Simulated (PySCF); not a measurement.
## What settings do to a single point of [La(SH)4]−

The sound run of [La(SH)4]− (singlet) uses PySCF 2.14.0, RKS PBE0, La lcecp-1-SVP with ECP46, S def2-SVP, H def2-SVP; non-relativistic Hamiltonian with scalar-relativistic core potentials where named; density fitting; no spin-orbit coupling, grid (50, 194), threshold 1e-8 Eh and 55 cycles, at the relaxed geometry:

```xyz
9

La    0.0000    0.0000    0.0000
S     1.7519    1.5057    1.5705
H     2.7886    1.0645    0.8180
S    -1.7519   -1.5057    1.5705
H    -2.7886   -1.0645    0.8180
S     1.5058   -1.7518   -1.5706
H     1.0649   -2.7886   -0.8180
S    -1.5058    1.7518   -1.5706
H    -1.0649    2.7886   -0.8180
```

There La1 has a Mulliken charge of 0.65 e and the dipole about the centre of mass is 0.00 D. Each run below changes one thing and starts from free metal ions and neutral atoms unless it says otherwise; with 55 cycles, smearing, a level shift and second-order steps follow where DIIS fails, and their cycles count. Energy shifts count from the sound run. On f atoms grids over 110 angular points are at least (60, 302).

| change | outcome | cycles | energy shift (eV) | largest force component (eV/Å) | charge on La1 (e) | dipole about the centre of mass (D) |
| --- | --- | --- | --- | --- | --- | --- |
| start from a density of up to 30 smeared cycles (not counted) | converged | 6 | 0.0000 | 0.01 | 0.65 | 0.00 |
| H9 put 1.1 Å from La1, limit 70 cycles | converged | 12 | 15.65 | 44.57 | 0.51 | 1.26 |
| threshold 1e-06 | converged | 8 | 0.0000 | 0.01 | 0.65 | 0.00 |
| all coordinates × 1.12 | converged | 10 | 2.33 | 2.43 | 0.81 | 0.00 |

Task: How does the run with this change end: cycle limit 8?

Result: outcome not converged, cycles 8.

Unsound on purpose, so not properties of the compound: H9 put 1.1 Å from La1, limit 70 cycles.

Forces carry noise of the integration grid, about 0.01 to 0.03 eV/Å.

Cost: 7 timed runs behind this (inputs of 9 atoms; 1 unconverged or failed) lasted 4.8 s to 6.2 min of wall time each (median 13 s), on 2 threads of Arm Neoverse N1. The hosts were shared, so the times are rough.
